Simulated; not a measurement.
Consider the formal exchange of groups at the Si–Ge bond: `[OH][Ge]([OH])([SiH3])[GeH3]` + `FC(F)[SiH3]` → `FC(F)[SiH2][SiH3]` + `[OH][GeH]([OH])[GeH3]`.

Calculated with an electronic-structure code (gas phase, PBE0-D4/def2-TZVP geometries, no zero-point term in ΔE). CCSD(T)/CBS adds triple-zeta CCSD(T) − MP2 to the extrapolated MP2 energy (def2 sets, frozen cores). Functionals use def2-TZVPP. For Ge outer-core shells are correlated without core-valence functions, which leaves a few kJ/mol of doubt a bond. Scalar relativity is left out up to krypton. One conformer a species, not always the lowest.

`[OH][Ge]([OH])([SiH3])[GeH3]`:

Z-matrix (Å, degrees):
```
Ge
O 1 1.790
Si 1 2.383 2 105.2
O 1 1.790 2 109.6 3 112.7
Ge 1 2.443 2 108.5 3 -129.0
H 2 0.960 1 113.6 3 171.6
H 3 1.485 1 108.8 2 178.6
H 3 1.486 1 108.8 2 -62.6
H 3 1.484 1 109.9 2 58.0
H 4 0.960 1 113.6 2 75.8
H 5 1.542 1 109.1 2 -59.3
H 5 1.537 1 110.9 2 60.0
H 5 1.537 1 110.9 2 -178.6
```

`FC(F)[SiH3]`:

Cartesian coordinates in Å:
```
F -1.125 -1.431 0.569
C -0.686 -0.141 0.656
F -0.149 0.024 1.901
Si 0.645 0.196 -0.686
H -1.569 0.507 0.595
H 0.019 -0.007 -2.016
H 1.767 -0.749 -0.477
H 1.098 1.601 -0.543
```

`FC(F)[SiH2][SiH3]`:

```xyz
11

F     1.549   -1.487    0.732
C     0.244   -1.661    0.364
F    -0.507   -1.619    1.504
Si   -0.297   -0.256   -0.836
Si   -0.035    1.814    0.221
H     0.156   -2.675   -0.046
H    -1.713   -0.521   -1.204
H     0.549   -0.374   -2.053
H     1.388    2.014    0.597
H    -0.886    1.873    1.437
H    -0.448    2.892   -0.716
```

`[OH][GeH]([OH])[GeH3]`:

Z-matrix (Å, degrees):
```
Ge
O 1 1.778
Ge 1 2.418 2 105.2
O 1 1.786 2 107.2 3 -117.1
H 1 1.550 2 110.1 3 127.1
H 2 0.961 1 112.4 3 162.1
H 3 1.533 1 109.3 2 -62.5
H 3 1.535 1 109.9 2 58.1
H 3 1.536 1 109.2 2 177.7
H 4 0.959 1 112.4 2 -117.4
```

```
             level  ΔE (kJ/mol)  difference from CCSD(T)/CBS
         r2SCAN-D4         10.6                         -2.2
           ωB97M-V         12.5                         -0.3
    MP2/def2-TZVPP         15.0                          2.2
SCS-MP2/def2-TZVPP         14.3                          1.5
   CCSD/def2-TZVPP         10.9                         -1.9
CCSD(T)/def2-TZVPP         11.8                         -1.0
    MP2/def2-QZVPP         15.4                          2.6
SCS-MP2/def2-QZVPP         14.3                          1.5
      HF/CBS(def2)          7.7                         -5.1
     MP2/CBS(def2)         16.0                          3.2
       CCSD(T)/CBS         12.8                            0
```

Largest T1 diagnostic among the species: 0.013.

In def2-TZVPP, CCSD(T) changes the Hartree–Fock value by +3.6 kJ/mol (the triples alone add +1.0 kJ/mol) and MP2 changes it by +6.8 kJ/mol.

CCSD(T)/CBS has its own doubt, a few kJ/mol and more with outer-core shells, so smaller differences from it don't rank the levels.

Wall-clock times of runs on species here (8 to 13 atoms): PBE0-D4/def2-TZVPP single point (4 runs), 2.3 to 7 s each on 2 to 4 threads, plus one NVIDIA H100 GPU for one of the runs; r2SCAN-D4/def2-TZVPP single point (4 runs), 3.3 to 8 s each on 2 to 4 threads, plus one NVIDIA H100 GPU for one of the runs; wB97M-V/def2-TZVPP single point (4 runs), 4.8 to 21 s each on 2 to 4 threads, plus one NVIDIA H100 GPU for one of the runs; MP2/def2-QZVPP single point (4 runs), 7 to 21 s each on 2 to 4 threads, plus one NVIDIA H100 GPU for 2 of the runs; CCSD(T)/def2-TZVPP single point (4 runs), 7 s to 2.9 min each on 2 to 4 threads, plus one NVIDIA H100 GPU for 2 of the runs; PBE0-D4/def2-TZVP vibrational analysis, 77 s on 2 threads. They ran on various AMD EPYC and Arm Neoverse processors. The hosts and some GPUs were shared, so the times are rough. The program was a development build.
